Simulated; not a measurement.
trans-Mn(MeOH)2(tfac)2 (C₁₂H₁₆F₆MnO₆), relaxed as a sextet with UKS PBE-D4/def2-SVP, starting from the GFN2-xTB geometry. Force threshold 0.03 eV/Å.

Single mean-field runs in def2-SVP are fitted with def2-universal-jkfit. The relaxation made no stability test and no search for a lower SCF solution. No other spin state of charge 0 was run. Another isomer (sextet) lies 0.06 eV lower at PBE0-D4/def2-TZVP; other spin states weren't run for this one.

Start:

```tsv
atom	x (Å)	y (Å)	z (Å)
C1	0.8717	2.5722	-2.4677
C2	-1.3148	-1.6302	1.9881
C3	2.6736	-1.2005	-1.2218
C4	4.1766	-1.2801	-1.3465
C5	1.9467	-2.3587	-1.5934
C6	0.5699	-2.4636	-1.5065
C7	0.0063	-3.8543	-1.8870
C8	-2.4042	1.6931	0.5603
C9	-3.9109	1.6251	0.4847
C10	-1.8291	2.1505	1.7658
C11	-0.4550	2.1346	1.9663
C12	0.0354	2.3058	3.4134
F13	0.5897	-4.8448	-1.1859
F14	0.2120	-4.1457	-3.1827
F15	-1.3057	-3.9496	-1.6665
F16	0.1624	1.0840	4.0061
F17	-0.7974	3.0025	4.1980
F18	1.2330	2.8832	3.5002
Mn19	0.1786	0.3091	-0.3081
O20	0.1712	1.3355	-2.5558
O21	-0.0669	-0.9997	1.7302
O22	2.1668	-0.1402	-0.7990
O23	-0.2851	-1.6129	-1.1592
O24	-1.7280	1.2983	-0.4316
O25	0.4562	1.8876	1.1176
H26	-0.7696	1.5273	-2.6765
H27	0.7598	3.1377	-3.3983
H28	1.9213	2.3238	-2.3165
H29	0.5189	3.1703	-1.6227
H30	0.3079	-0.7066	2.5718
H31	-1.1687	-2.5257	2.5989
H32	-1.7276	-1.9132	1.0198
H33	-2.0028	-0.9486	2.4960
H34	4.5557	-2.1257	-0.7781
H35	4.6243	-0.3610	-0.9786
H36	4.4483	-1.4246	-2.3899
H37	2.5018	-3.2181	-1.9331
H38	-4.3018	0.9924	1.2789
H39	-4.2105	1.2200	-0.4780
H40	-4.3326	2.6205	0.6083
H41	-2.4775	2.4306	2.5788
```

**Question.** Estimate the energy that the relaxation releases and the steps that it takes.

**Answer.** 53.4 kJ/mol, in 43 steps; 3.6 min on 4 threads of AMD EPYC 7R13 on a shared host and a share (37 GiB) of an NVIDIA H100 80GB HBM3. The force fell under the threshold at step 39, but the optimiser went on. No frequencies were taken in this run, so the end may be a saddle point.

**Question.** Does the start keep its bonding?

**Answer.** By distances, no bond broke or formed. The bond that changes most is Mn19–O20, from 2.47 to 2.27 Å (atoms count from 1).

**Question.** Predict the relaxed structure.

**Answer.** 
Cartesian coordinates in Å:
```
C 1.1146 2.7337 -2.1987
C -1.0117 -1.6632 1.9318
C 2.6030 -1.2891 -1.1605
C 4.1140 -1.3532 -1.2122
C 1.8533 -2.4721 -1.4296
C 0.4520 -2.5255 -1.4511
C -0.2282 -3.8863 -1.7095
C -2.5253 1.5235 0.4172
C -4.0333 1.4404 0.3450
C -1.9029 2.0381 1.5907
C -0.5067 2.1275 1.7265
C 0.0667 2.4067 3.1267
F 0.6472 -4.8947 -1.9226
F -1.0447 -3.8156 -2.7791
F -0.9870 -4.2287 -0.6356
F 0.5482 1.2119 3.6327
F -0.8383 2.8652 4.0136
F 1.0983 3.2604 3.0944
Mn 0.1044 0.2675 -0.4842
O 0.1520 1.6792 -2.2578
O 0.0847 -0.8484 1.5142
O 2.0959 -0.1561 -0.8807
O -0.3846 -1.5839 -1.2648
O -1.8736 1.0803 -0.5885
O 0.3872 1.8945 0.8475
H -0.7435 2.0365 -2.0764
H 1.0069 3.4256 -3.0622
H 2.1122 2.2575 -2.2415
H 1.0433 3.3024 -1.2464
H 0.3786 -0.2887 2.2623
H -0.7138 -2.3477 2.7551
H -1.3113 -2.2711 1.0583
H -1.8788 -1.0493 2.2630
H 4.5018 -2.3803 -1.3409
H 4.5312 -0.9069 -0.2872
H 4.4732 -0.7264 -2.0554
H 2.4022 -3.3994 -1.6324
H -4.3353 0.3739 0.2689
H -4.3844 1.9293 -0.5874
H -4.5366 1.9013 1.2155
H -2.5309 2.3310 2.4414
```
Bond lengths: 8 × C–C 1.40 to 1.54 Å; 6 × C–F 1.34 to 1.38 Å; 6 × C–O 1.27 to 1.43 Å; 6 × Mn–O 2.07 to 2.29 Å; 14 × C–H 1.10 to 1.11 Å; 2 × H–O 0.98 Å.
